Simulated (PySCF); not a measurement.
# Spinor energies of Ac⁵⁵⁺ (actinium, charge +55)

Start: [Ar] 3d10 4s2 4p4; 4p1/2 filled at m_j = -1/2, +1/2; 4p3/2 filled at m_j = +1/2, +3/2. Calculated with PySCF 2.14 in an even-tempered Gaussian basis (16 s from 8.9 bohr⁻², ratio 2.8; 14 p from 12 bohr⁻², ratio 2.8; 8 d from 21 bohr⁻², ratio 2.8; 4 f from 50 bohr⁻², ratio 3): generalised Hartree-Fock with the X2C-1e Hamiltonian and a Gaussian nucleus; one run each with spin-orbit coupling (SO) switched off, then screened by Boettger's factors.

```tsv
spinor shell	electrons	ε, spin-free (eV)	ε, screened SO (eV)	weight of nominal j (screened SO)	rms radius, screened SO (bohr)
1s1/2	2	-110531.3	-110461.7	1.000	0.0161
2s1/2	2	-23089.4	-23065.0	1.000	0.0649
2p1/2	2	-19929.6	-22316.8	1.000	0.0545
2p3/2	4	-19929.6	-19052.3	1.000	0.0637
3s1/2	2	-8005.8	-7995.7	1.000	0.164
3p1/2	2	-7098.9	-7668.4	1.000	0.155
3d3/2	4	-6283.5	-6375.9	1.000	0.149
3d5/2	6	-6283.5	-6212.2	1.000	0.153
4s1/2	2	-3790.7	-3787.4	1.000	0.342
4p1/2	2	-3475.7	-3656.2	1.000	0.331
4p3/2	2	-3475.7	-3404.3	1.000	0.350
```

(1) Where does 3p3/2 lie, and what is the 3p spin-orbit splitting (screened SO)?

```tsv
quantity	spin-free	screened SO
E (hartree)	-23308.98956	-23381.12486
M_J	2	2
⟨J²⟩	6.000	6.001
⟨L²⟩	2.000	3.407
⟨S²⟩	2.000	1.497
```

Each row is a mean over spinors that exchange with the open shell spreads, by up to 22.294 eV (4s1/2).

Breit and QED terms are absent; they matter most for the inner s and p1/2 levels.

Densities and radii are taken from the X2C orbitals without a picture-change correction, which distorts them close to the nucleus.

Without spin-orbit coupling the j labels of p, d and f shells carry no meaning; the spin-free column gives the mean over the occupied spinors of each nl shell.

Results:

(1) At -6880.4 eV, 788.00 eV above 3p1/2.

Of two timed runs behind this, the shorter took 9.6 s of wall time and the longer 21 s, on one thread of Arm Neoverse N1. The hosts were shared with other jobs, which can slow a run. Work shared with other runs, such as the integrals, isn't counted.
